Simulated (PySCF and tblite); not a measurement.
Values are calculated unless marked as measured or tabulated.
5 constitutional isomers of C4HFN2Se:

| isomer | SMILES |
| --- | --- |
| A | [N:1]#[C:2][c:3]1[cH:4][n:5][c:6]([F:7])[se:8]1 |
| B | [CH:1]#[C:2][c:3]1[n:4][se:5][n:6][c:7]1[F:8] |
| C | [N:1]#[C:2][c:3]1[se:4][n:5][cH:6][c:7]1[F:8] |
| D | [N:1]#[C:2][c:3]1[cH:4][c:5]([F:6])[se:7][n:8]1 |
| E | [N:1]#[C:2][c:3]1[se:4][cH:5][n:6][c:7]1[F:8] |

Protocol: conformer search, at most 3 conformers an isomer, GFN2-xTB geometries, energies B3LYP/pcSseg-1 (IEF-PCM, dichloromethane) (D3(BJ) added where defined), weights at 298.15 K with GFN2-xTB thermal terms. Programs: PySCF with density fitting and tblite.

Question: Rank the isomers by free energy at 298.15 K.

Answer: 
```
isomer  ΔG (kcal/mol)  ΔE, lowest conformer  conformers  largest weight %  rms dipole (D)
     E            0.0                   0.0           1               100            6.33
     A            0.9                   0.8           1               100            3.08
     C            9.8                   9.8           1               100            3.57
     D           13.2                  13.2           1               100            5.58
     B           42.9                  43.7           1               100            1.19
```

Timing: the calculation behind this (9 atoms in its input) took 4.1 min of wall time on one thread of Intel Xeon Platinum 8259CL, with a peak memory of 0.9 GiB. The host was shared with other jobs.
